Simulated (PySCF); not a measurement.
How methods differ on the ionisation energy of Pa(77+)

Pa(77+) [Ne] 3s2 3p2 (3P) → Pa(78+) [Ne] 3s2 3p1 (2P), as a difference of total energies. Calculation: PySCF 2.14, in an even-tempered Gaussian basis (16 s from 27 bohr⁻², ratio 2.5; 13 p from 35 bohr⁻², ratio 2.5; 4 d from 130 bohr⁻², ratio 2.7; 4 f from 200 bohr⁻², ratio 2.7); scalar relativity by spin-free X2C-1e. Correlated levels: outer shells: 1s2 frozen; virtual orbitals above 40 to 60 times the deepest correlated orbital energy dropped. The calculations carry no spin-orbit coupling.

```json
{"method": "UHF", "ionisation energy (eV)": "10425.8"}
{"method": "LDA", "ionisation energy (eV)": "10425.9"}
{"method": "PBE", "ionisation energy (eV)": "10428.0"}
{"method": "PBE0", "ionisation energy (eV)": "10427.8"}
{"method": "B97-3", "ionisation energy (eV)": "10427.0"}
{"method": "MN15", "ionisation energy (eV)": "10442.1"}
{"method": "MP2 (outer shells)", "ionisation energy (eV)": "10426.6"}
```

Task: Estimate what SCS-MP2 (outer shells) gives.

Result: 10426.4 eV, closest to MP2 (outer shells) among the rows shown.

Task: Estimate what r2SCAN gives.

Result: 10428.9 eV, closest to PBE among the rows shown.

Spin-orbit coupling is strong in these open shells (close to jj coupling). The scalar numbers leave it out and a first-order estimate fails, so it can dominate the gap to the real levels.

Breit and QED terms and the two-electron picture change are absent.

For comparison: 11100 ± 120 eV (theoretical estimate listed by NIST; NIST Atomic Spectra Database, ionization energies).
